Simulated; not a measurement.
Input (B97M-V/def2-TZVP):

Input:
```yaml
crystal:
  periodic: [false, false, false]
  atoms:
    - {symbol: Lu, position_ang: [0.17028103, 0.10602026, 0.04028138]}
    - {symbol: F, position_ang: [-1.09949355, 0.70588955, -1.30889941]}
    - {symbol: F, position_ang: [-0.24383454, -1.54227158, 0.99112404]}
basis:
  gaussian:
    orbitals: def2-TZVP
hamiltonian:
  xc: {name: B97M-V}
magnetization: {spin_polarized: true, initial_magnetization: 1}
output: {forces: true}
```

End of the output:

```
1066 factors; their error is unknown
mean field: 0.93 GiB planned
mean field evaluation 1: about -39032.1178 eV, gradient 6.0e1 eV
mean field evaluation 2: about -38798.6702 eV, gradient 2.9e2 eV
mean field evaluation 4: about -39038.2009 eV, gradient 2.2e1 eV
mean field evaluation 8: about -39039.4357 eV, gradient 1.0e-1 eV
mean field evaluation 16: about -39039.4357 eV, gradient 3.9e-5 eV
mean field -39039.43567960 eV, -1434.6727993454 hartree, gradient 3.6e-5 eV, S^2 0.751800; 0 other end points of the search recorded, 0 dependent functions left out
the calculation of the forces begins
reference -39039.43575898 eV, -1434.6728022624 hartree; 31, 30 occupied and 127, 128 virtual orbitals, 1066 factors
Total energy: -39039.43575898 eV, -1434.6728022624 hartree
Atom 0 at     0.170281     0.106020     0.040281 Å, force    -0.463181    -0.288386    -0.109569 eV/Å
Atom 1 at    -1.099494     0.705890    -1.308899 Å, force     0.353932    -0.177248     0.383641 eV/Å
Atom 2 at    -0.243835    -1.542272     0.991124 Å, force     0.109249     0.465633    -0.274071 eV/Å
Dipole moment:     0.524678     0.326675     0.124117 e Å
```

The spin state was set by rule; other spins were not relaxed.
